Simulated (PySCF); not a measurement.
**Bh⁹⁴⁺: fine-structure interval**

Bh⁹⁴⁺ [Ne] 3s2 3p1 [3p1/2^1, M_J = 1/2] → Bh⁹⁴⁺ [Ne] 3s2 3p1 [3p3/2^1, M_J = 3/2], as a difference of total energies. All numbers are calculated (PySCF 2.14, the two-component X2C-1e Hamiltonian, in an even-tempered Gaussian basis (17 s from 45 bohr⁻², ratio 2.4; 15 p from 59 bohr⁻², ratio 2.4; 4 d from 190 bohr⁻², ratio 2.6; 4 f from 290 bohr⁻², ratio 2.6)). Correlated levels: 1s2 frozen; the 48 highest virtual spinors dropped. "Screened" scales the spin-orbit matrix elements by Boettger's factors to mimic the two-electron term; Breit and QED terms are absent.

```csv
method,fine-structure interval (cm⁻¹)
GHF (screened spin-orbit),18997000
GMP2 (screened spin-orbit),18984000
GHF (bare spin-orbit),19482000
```
